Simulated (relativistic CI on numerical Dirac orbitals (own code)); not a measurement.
## Level scheme of Rg51+

These numbers are calculated, not measured: Dirac-Coulomb-Breit CI, KLI orbitals optimised for each configuration, a model potential for QED, unscaled Slater integrals (own radial code, finite nucleus).

CI space (outside the closed core [Ar] 3d10 4s2): 4p⁶4d¹⁰4f¹⁴, 4p⁶4d¹⁰4f¹³5s, 4p⁶4d¹⁰4f¹²5s², 4p⁶4d¹⁰4f¹³5p, 4p⁶4d¹⁰4f¹²5s5p, 4p⁶4d⁹4f¹⁴5s, 4p⁶4d¹⁰4f¹³5d, 4p⁶4d⁹4f¹³5s², 4p⁶4d¹⁰4f¹²5s5d, 4p⁶4d¹⁰4f¹²5p², 4p⁶4d¹⁰4f¹³5f, 4p⁶4d⁹4f¹³5s5p, 4p⁶4d⁹4f¹⁴5p, 4p⁶4d¹⁰4f¹²5p5d, 4p⁶4d¹⁰4f¹³6s, 4p⁶4d⁸4f¹⁴5s², 4p⁶4d¹⁰4f¹³5g, 4p⁶4d⁹4f¹³5s5d, 4p⁶4d⁹4f¹³5p², 4p⁶4d¹⁰4f¹²5d², 4p⁵4d¹⁰4f¹³5s², 4p⁶4d⁹4f¹⁴5d, 4p⁶4d¹⁰4f¹³6p, 4p⁵4d¹⁰4f¹⁴5s, 4p⁶4d⁸4f¹⁴5s5p, 4p⁶4d⁹4f¹³5p5d, 4p⁶4d¹⁰4f¹³6d, 4p⁵4d¹⁰4f¹³5s5p, 4p⁶4d⁹4f¹⁴5f, 4p⁶4d¹⁰4f¹³6f, 4p⁶4d⁸4f¹⁴5s5d, 4p⁶4d⁸4f¹⁴5p², 4p⁶4d⁹4f¹³5d², 4p⁶4d¹⁰4f¹³7s, 4p⁶4d⁹4f¹⁴6s, 4p⁵4d¹⁰4f¹⁴5p. Levels of other configurations are missing.

| No. | Configuration | Term | J | E (eV) | % | Next component (%) | Lifetime (s) |
| --- | --- | --- | --- | --- | --- | --- | --- |
| 1 | 4p⁶4d¹⁰4f¹⁴ | ¹S | 0 | 0.000 | 100 |  |  |
| 2 | 4p⁶4d¹⁰4f¹³5s | ³F° | 4 | 394.481 | 100 |  |  |
| 3 | 4p⁶4d¹⁰4f¹³5s | ¹F° | 3 | 395.738 | 54 | 46 ³F° |  |
| 4 | 4p⁶4d¹⁰4f¹³5s | ³F° | 2 | 430.443 | 100 |  | 2.78e-06 |
| 5 | 4p⁶4d¹⁰4f¹³5s | ³F° | 3 | 431.476 | 54 | 46 ¹F° |  |
| 6 | 4p⁶4d¹⁰4f¹³5p | ³D | 3 | 506.404 | 56 | 29 ³F | 1.17e-11 |
| 7 | 4p⁶4d¹⁰4f¹³5p | ³G | 4 | 507.288 | 42 | 33 ¹G | 1.14e-11 |
| 8 | 4p⁶4d¹⁰4f¹³5p | ³G | 3 | 542.495 | 74 | 18 ¹F | 1.15e-11 |
| 9 | 4p⁶4d¹⁰4f¹³5p | ³F | 2 | 544.404 | 44 | 33 ¹D | 1.11e-11 |
| 10 | 4p⁶4d¹⁰4f¹³5p | ³G | 5 | 773.683 | 100 |  | 2.94e-13 |
| 11 | 4p⁶4d¹⁰4f¹³5p | ¹D | 2 | 773.760 | 54 | 42 ³D | 3.29e-13 |
| 12 | 4p⁶4d¹⁰4f¹³5p | ¹F | 3 | 775.876 | 43 | 40 ³D | 3.05e-13 |
| 13 | 4p⁶4d¹⁰4f¹³5p | ³F | 4 | 778.238 | 72 | 24 ¹G | 2.85e-13 |
| 14 | 4p⁶4d¹⁰4f¹²5s² | ³H | 6 | 801.190 | 92 | 8 ¹I |  |
| 15 | 4p⁶4d¹⁰4f¹²5s² | ³F | 4 | 803.198 | 60 | 36 ¹G | 1.01e-08 |
| 16 | 4p⁶4d¹⁰4f¹³5p | ³D | 1 | 807.378 | 100 |  | 3.19e-13 |
| 17 | 4p⁶4d¹⁰4f¹³5p | ³G | 4 | 810.652 | 54 | 42 ¹G | 2.93e-13 |
| 18 | 4p⁶4d¹⁰4f¹²5s² | ¹D | 2 | 811.344 | 52 | 29 ³P | 3.04e-10 |
| 19 | 4p⁶4d¹⁰4f¹³5p | ³F | 2 | 812.001 | 53 | 34 ³D | 2.98e-13 |
| 20 | 4p⁶4d¹⁰4f¹³5p | ³F | 3 | 813.842 | 49 | 25 ¹F | 2.87e-13 |
| 21 | 4p⁶4d¹⁰4f¹²5s² | ³P | 0 | 824.665 | 55 | 44 ¹S |  |
| 22 | 4p⁶4d¹⁰4f¹²5s² | ³H | 5 | 836.195 | 100 |  | 1.63e-06 |
| 23 | 4p⁶4d¹⁰4f¹²5s² | ¹G | 4 | 838.857 | 38 | 36 ³F | 1.79e-08 |
| 24 | 4p⁶4d¹⁰4f¹²5s² | ³F | 3 | 839.596 | 100 |  | 3.63e-08 |
| 25 | 4p⁶4d¹⁰4f¹²5s² | ³P | 2 | 846.753 | 57 | 38 ³F | 5.93e-08 |
| 26 | 4p⁶4d¹⁰4f¹²5s² | ¹I | 6 | 848.248 | 92 | 8 ³H |  |
| 27 | 4p⁶4d¹⁰4f¹²5s² | ³P | 1 | 851.614 | 99 |  |  |
| 28 | 4p⁶4d¹⁰4f¹²5s² | ³H | 4 | 873.557 | 71 | 25 ¹G | 3.75e-08 |
| 29 | 4p⁶4d¹⁰4f¹²5s² | ³F | 2 | 880.430 | 44 | 43 ¹D | 9.08e-08 |
| 30 | 4p⁶4d¹⁰4f¹²5s² | ¹S | 0 | 897.265 | 55 | 44 ³P | 8.02e-07 |

Energies count from the lowest computed level; ° marks odd parity; lifetimes are radiative, by E1, M1, E2, M2 decay to levels of this space only; some are left blank where a channel outside the calculation adds to the decay or the decay crosses a small, uncertain gap.

The mean weight of the leading LS term, summed over parents, in these 30 levels is 69 %, and that of the leading jj configuration (from the same eigenvectors) 99 %, so jj coupling describes them better and the LS labels are nominal.

At this charge energies of transitions that change n are usually good to better than 1 %, and those within a shell (Δn = 0) to a few per cent.

LS names give the leading component of a level, which can be under half, so a name can repeat, a term be missing and a line seem to break the LS rules.

The run behind this took 9.9 s (wall time) on one thread (processor not recorded).
